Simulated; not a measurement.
Species: Ac. Configuration: [Rn] 6d1 7s2. Calculated with a radial shooting solver on a logarithmic mesh with Libxc functionals: scalar-relativistic Kohn-Sham, SCAN, spin-polarised, spherical densities, finite nucleus; open shells are filled with parallel spins first (spin-orbit coupling, left out, can overturn this in heavy ions); meta-GGA in the generalised Kohn-Sham scheme; Fermi nuclear charge, rms radius 5.6697 fm.

Unscreened Slater integrals over Kohn-Sham orbitals (hartree). They are taken over the spin-up orbitals.

integral      value
F0(6d,6d)   0.26143
F2(6d,6d)   0.13406
F4(6d,6d)  0.087583
F0(6d,7s)   0.23201
G2(6d,7s)  0.095152
F0(6d,6p)   0.31786
F2(6d,6p)   0.13787
G1(6d,6p)   0.14101
G3(6d,6p)  0.087635
F0(6d,6s)   0.32967
G2(6d,6s)  0.063589
F0(7s,7s)   0.21458
F0(7s,6p)   0.26350
G1(7s,6p)  0.027734
F0(7s,6s)   0.27020
G0(7s,6s)  0.011690
F0(6p,6p)   0.45138
F2(6p,6p)   0.24526
F0(6p,6s)   0.49486
G1(6p,6s)   0.30814
F0(6s,6s)   0.55971

Derived for the open shells (J is the average intra-shell exchange parameter used in DFT+U). 6d: Racah B = F2/49 - 5 F4/441 = 0.001743 hartree, C = 35 F4/441 = 0.006951 hartree, C/B = 3.99, F4/F2 = 0.653, J = (F2 + F4)/14 = 0.01583 hartree.

Timing: the run behind this took 0.54 s (wall time) on one thread (processor not recorded).
